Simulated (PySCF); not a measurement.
# Vertical excitation energies

C2H3F3O2S.
Numbering: `[CH3:1][S:2](=[O:3])(=[O:4])[C:5]([F:6])([F:7])[F:8]` (hydrogens: H9, H10, H11 on C1)

Geometry (PBE0-D3(BJ)/def2-SVP, Å), atoms numbered from 1 in this order:
```xyz
11
C2H3F3O2S angstrom
C     -1.2503   -0.2706   -0.7003
S     -0.1534   -0.4571    0.6849
O     -0.7322    0.2051    1.8405
O      0.3389   -1.8225    0.7274
C      1.2999    0.5913    0.1607
F      2.1601    0.6501    1.1533
F      0.8865    1.8124   -0.1476
F      1.8763    0.0527   -0.9014
H     -1.5209    0.7870   -0.8043
H     -2.1322   -0.8706   -0.4363
H     -0.7668   -0.6704   -1.6000
```

Computed, not measured: TDDFT CAM-B3LYP/def2-SVPD, vertical, gas phase, core orbitals frozen in the response in PySCF.

```json
{"state": "S1", "λ (nm)": "157.5", "E (eV)": "7.87", "f": "0.0009", "|μ| (D)": "0.17", "main configurations (H = HOMO, L = LUMO)": "H→L+1 (41%), H→L (30%), H→L+2 (13%)"}
{"state": "S2", "λ (nm)": "148.2", "E (eV)": "8.37", "f": "0.014", "|μ| (D)": "0.67", "main configurations (H = HOMO, L = LUMO)": "H-1→L (38%), H-1→L+1 (29%)"}
{"state": "S3", "λ (nm)": "142.2", "E (eV)": "8.72", "f": "0.0049", "|μ| (D)": "0.39", "main configurations (H = HOMO, L = LUMO)": "H-2→L+1 (30%), H-2→L (28%), H-2→L+2 (18%)"}
{"state": "S4", "λ (nm)": "141.4", "E (eV)": "8.77", "f": "0.082", "|μ| (D)": "1.57", "main configurations (H = HOMO, L = LUMO)": "H→L (64%), H→L+1 (27%)"}
{"state": "S5", "λ (nm)": "139.5", "E (eV)": "8.89", "f": "0.0031", "|μ| (D)": "0.30", "main configurations (H = HOMO, L = LUMO)": "H-1→L+6 (34%), H-1→L+2 (22%), H-1→L+1 (8%)"}
{"state": "S6", "λ (nm)": "138.0", "E (eV)": "8.98", "f": "0.044", "|μ| (D)": "1.13", "main configurations (H = HOMO, L = LUMO)": "H-3→L+1 (32%), H-3→L (20%), H→L+2 (10%)"}
{"state": "S7", "λ (nm)": "136.5", "E (eV)": "9.08", "f": "0.016", "|μ| (D)": "0.69", "main configurations (H = HOMO, L = LUMO)": "H→L+7 (27%), H→L+3 (19%)"}
{"state": "S8", "λ (nm)": "136.5", "E (eV)": "9.08", "f": "0.053", "|μ| (D)": "1.24", "main configurations (H = HOMO, L = LUMO)": "H→L+2 (21%), H-3→L (12%), H→L+7 (11%)"}
{"state": "S9", "λ (nm)": "135.0", "E (eV)": "9.18", "f": "0.0006", "|μ| (D)": "0.14", "main configurations (H = HOMO, L = LUMO)": "H-1→L+1 (37%), H-1→L (35%), H-1→L+6 (9%)"}
{"state": "S10", "λ (nm)": "131.8", "E (eV)": "9.41", "f": "0.095", "|μ| (D)": "1.63", "main configurations (H = HOMO, L = LUMO)": "H→L+4 (34%), H→L+5 (14%), H→L+1 (10%)"}
```

Triplets, Tamm–Dancoff:

```tsv
state	E (eV)	λ (nm)	main configurations (H = HOMO, L = LUMO)
T1	7.46	166.3	H→L+1 (50%), H→L (18%), H→L+4 (10%)
T2	7.67	161.6	H-1→L+1 (30%), H-1→L (26%), H-1→L+2 (18%)
T3	7.77	159.5	H→L+6 (29%), H→L+2 (27%), H→L+5 (13%)
T4	8.25	150.3	H-2→L (26%), H-2→L+1 (21%), H-2→L+2 (16%)
```

The lowest singlet lies at 7.87 eV (157 nm, vacuum ultraviolet) and is very weak; its leading configuration is HOMO→LUMO+1 (41%). The most intense listed level is S10 at 9.41 eV (132 nm, f = 0.095), 1.53 eV above S1. It is the last of those listed, so stronger ones may follow. S7/S8 lie within about 0.01 eV of each other. Löwdin shares by element: HOMO oxygen 51%, sulfur 12%, carbon 12% or more (atoms not listed hold the other 25%); LUMO sulfur 31%, hydrogen 19% or more, carbon 15% or more (atoms not listed hold the other 36%). The oscillator strengths of these states sum to 0.314; summed over the whole spectrum of an exact calculation they would give the number of electrons, 74 (Thomas–Reiche–Kuhn). Orbital energies (eV): HOMO-3 -11.82, HOMO-2 -11.68, HOMO-1 -11.10, HOMO -10.70, LUMO 0.69, LUMO+1 1.18, LUMO+2 1.46. Weighted by f, the mean energy of these states is 9.04 eV. The vertical ionisation energy (ΔSCF) is 11.63 eV, 2.23 eV above S10. Singlets were solved by full linear response, triplets in the Tamm–Dancoff approximation.

On one thread, Arm Neoverse V1 (shared host), this took 2.6 min.
